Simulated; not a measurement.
Reactions of `O[SiH](Cl)[SiH2][SiH3]`.

Gas-phase electronic energies from the program, PBE0-D4/def2-TZVP geometries. CCSD(T)/CBS is the MP2 limit (def2-TZVPP, def2-QZVPP) plus CCSD(T) − MP2 in def2-TZVPP, frozen cores. This one scheme is used for every species. Functionals use def2-TZVPP. No spin–orbit coupling; open shells (•) take unrestricted orbitals. For Ge outer-core shells are correlated without core-valence functions, which leaves a few kJ/mol of doubt a bond. Scalar relativity is left out up to krypton. Each species was taken in one conformer, which may not be the lowest.

```json
{"reaction": "`O[SiH](Cl)[SiH2][SiH3]` → `[SiH3]O[SiH]([SiH3])Cl`", "PBE0-D4 (kJ/mol)": "-76", "ωB97M-V (kJ/mol)": "-96", "MP2/CBS(def2) (kJ/mol)": "-100", "ωB97X-V (kJ/mol)": "-93"}
{"reaction": "`O[SiH](Cl)[SiH2][SiH3]` + `OC(O)(F)Cl` → `OC(F)(Cl)O[SiH3]` + `O[SiH]([SiH3])Cl`", "PBE0-D4 (kJ/mol)": "-54", "ωB97M-V (kJ/mol)": "-77", "MP2/CBS(def2) (kJ/mol)": "-80", "ωB97X-V (kJ/mol)": "-73"}
{"reaction": "`O[SiH](Cl)[SiH2][SiH3]` → `O[SiH]Cl`• + `[SiH2][SiH3]`•", "PBE0-D4 (kJ/mol)": "313", "ωB97M-V (kJ/mol)": "327", "MP2/CBS(def2) (kJ/mol)": "332", "ωB97X-V (kJ/mol)": "331"}
{"reaction": "`O[SiH](Cl)[SiH2][SiH3]` + `O[Si](O)(O)Cl` → `O[SiH](Cl)[Si](O)(O)O` + `[SiH3][SiH2]Cl`", "PBE0-D4 (kJ/mol)": "35", "ωB97M-V (kJ/mol)": "34", "MP2/CBS(def2) (kJ/mol)": "34", "ωB97X-V (kJ/mol)": "31"}
{"reaction": "`O[SiH](Cl)[SiH2][SiH3]` + `F[SiH2]O[SiH](F)F` → `F[SiH](Cl)[SiH2][SiH3]` + `O[SiH](F)O[SiH2]F`", "PBE0-D4 (kJ/mol)": "4", "ωB97M-V (kJ/mol)": "3", "MP2/CBS(def2) (kJ/mol)": "6", "ωB97X-V (kJ/mol)": "3"}
{"reaction": "`O[SiH](Cl)[SiH2][SiH3]` + `CC(C)(F)Cl` → `CC(F)([SiH3])Cl` + `C[SiH2][SiH](O)Cl`", "PBE0-D4 (kJ/mol)": "21", "ωB97M-V (kJ/mol)": "7", "MP2/CBS(def2) (kJ/mol)": "7", "ωB97X-V (kJ/mol)": "14"}
{"reaction": "`O[SiH](Cl)[SiH2][SiH3]` + `[OH][GeH2][NH][SiH](O)O` → `O[SiH](O)N[SiH](O)Cl` + `[OH][GeH2][SiH2][SiH3]`", "PBE0-D4 (kJ/mol)": "-62", "ωB97M-V (kJ/mol)": "-66", "MP2/CBS(def2) (kJ/mol)": "-63", "ωB97X-V (kJ/mol)": "-60"}
{"reaction": "`O[SiH](Cl)[SiH2][SiH3]` + HCl → `O[SiH](Cl)[SiH2]Cl` + SiH₄", "PBE0-D4 (kJ/mol)": "-72", "ωB97M-V (kJ/mol)": "-88", "MP2/CBS(def2) (kJ/mol)": "-91", "ωB97X-V (kJ/mol)": "-83"}
{"reaction": "`O[SiH](Cl)[SiH2][SiH3]` + `CCC(=N)F` → `O[SiH](Cl)[SiH2]F` + `CCC(=N)[SiH3]`", "PBE0-D4 (kJ/mol)": "-86", "ωB97M-V (kJ/mol)": "-106", "MP2/CBS(def2) (kJ/mol)": "-126", "ωB97X-V (kJ/mol)": "-99"}
{"reaction": "`O[SiH](Cl)[SiH2][SiH3]` + `O[SiH](O)O` → `O[SiH](O)O[SiH](O)Cl` + `[SiH3][SiH3]`", "PBE0-D4 (kJ/mol)": "-121", "ωB97M-V (kJ/mol)": "-140", "MP2/CBS(def2) (kJ/mol)": "-140", "ωB97X-V (kJ/mol)": "-135"}
```

Q: Give the CCSD(T)/CBS values in the same order. (An estimate is asked.)

A: the program gave: -94, -74, 329, 34, 5, 13, -62, -82, -115, -136 kJ/mol.

Largest T1 diagnostic: 0.015, for `[SiH2][SiH3]`•.

Wall-clock times of runs on species here (2 to 14 atoms): PBE0-D4/def2-TZVPP single point (28 runs), 0.2 to 12 s each on 2 to 4 threads, plus one NVIDIA H100 GPU for 4 of the runs; B97M-V/def2-TZVPP single point (23 runs), 0.7 to 18 s each on 2 to 4 threads; wB97X-V/def2-TZVPP single point (28 runs), 0.6 to 14 s each on 2 to 4 threads, plus one NVIDIA H100 GPU for 4 of the runs; MP2/def2-QZVPP single point (26 runs), 5 to 56 s each on 2 to 4 threads, plus one NVIDIA H100 GPU for 4 of the runs; PBE0-D4/def2-TZVP relaxation (28 runs), 0.65 s to 2.1 min each on 2 to 4 threads, plus one NVIDIA H100 GPU for 4 of the runs; PBE0-D4/def2-TZVP vibrational analysis (23 runs), 1.5 s to 4.3 min each on 2 to 4 threads. They ran on various AMD EPYC, Arm Neoverse and Intel Xeon processors (where recorded). Some hosts and some GPUs were shared with other jobs. The program was a development build.
